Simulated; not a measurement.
Question: Species: Bk4+. Configuration: [Rn] 5f7. Calculated with a radial shooting solver on a logarithmic mesh with Libxc functionals: Dirac Kohn-Sham, PBE, spin-unpolarised, spherical densities, finite nucleus; open shells fill j = l - 1/2 first; Fermi nuclear charge, rms radius 5.82 fm (estimated from 0.836 A^(1/3) + 0.57 fm). Some entries of the table are withheld. Estimate them.

orbital,occ.,eigenvalue (eV),<1/r> (bohr^-1)
1s1/2,2,-131744.1,135.0
2s1/2,2,-25149.79,34.58
2p1/2,2,-24330.08,34.60
2p3/2,4,-19334.11,24.24
3s1/2,2,-6489.072,12.50
3p1/2,2,-6107.602,12.43
3p3/2,4,-4940.567,9.677
3d3/2,4,(1),9.581
3d5/2,6,(2),9.058
4s1/2,2,-1736.748,5.367
4p1/2,2,-1560.488,5.262
4p3/2,4,-1248.122,4.319
4d3/2,4,-967.8671,4.144
4d5/2,6,-911.5172,3.960
4f5/2,6,-542.4509,3.713
4f7/2,8,-527.1178,3.644
5s1/2,2,-428.8642,2.421
5p1/2,2,-357.3837,2.311
5p3/2,4,-278.6840,1.955
5d3/2,4,(3),1.738
5d5/2,6,(4),1.666
6s1/2,2,-96.6089,1.035
6p1/2,2,-74.6849,(5)
6p3/2,4,-60.7971,(6)
5f5/2,6,-47.8369,1.189
5f7/2,1,-46.1606,1.161

Answer: 
(1) 3d3/2 eigenvalue (eV): -4335.363
(2) 3d5/2 eigenvalue (eV): -4106.032
(3) 5d3/2 eigenvalue (eV): -173.4675
(4) 5d5/2 eigenvalue (eV): -161.6746
(5) 6p1/2 <1/r> (bohr^-1): 0.9309
(6) 6p3/2 <1/r> (bohr^-1): 0.7882

Cost: the calculation behind this took 0.24 s of wall time on one thread (processor not recorded).
